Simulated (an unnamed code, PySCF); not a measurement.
C4H13NOSn, SMILES C[N](C)[Sn]([CH3])([CH3])[OH].

The structure is a stationary point at B3LYP-D3(BJ)/def2-SVP. The def2 effective core potentials stand for the cores of Sn; spin–orbit coupling is left out. Other conformers were not sampled.

Vertical ionisation energy (IE) and electron affinity (EA) in eV. Rows of orbital energies are one-electron estimates. Where ΔSCF, EOM or ADC give a negative EA the extra electron is unbound and the value depends on the basis.

| level | IE | EA |
|---|---|---|
| −ε(HOMO), −ε(LUMO), B3LYP/def2-SVP (PySCF) | ? | ? |
| ΔSCF, PBE0/def2-SVPD (unnamed code), final states of multiplicity 2 and 2 | 7.70 | -0.87 |

Q: What belongs in the gaps? (An estimate is asked for; the answer gives what the named calculation found.)

A: 
- −ε(HOMO), −ε(LUMO), B3LYP/def2-SVP (PySCF), IE: 5.55
- −ε(HOMO), −ε(LUMO), B3LYP/def2-SVP (PySCF), EA: -0.04

Q: What vertical singlet–triplet gap does ΔSCF give with PBE0/def2-SVPD (unnamed code)? (The exact figures need the calculation; the answer reports its results.)

A: 4.43 eV (triplet above singlet where positive).
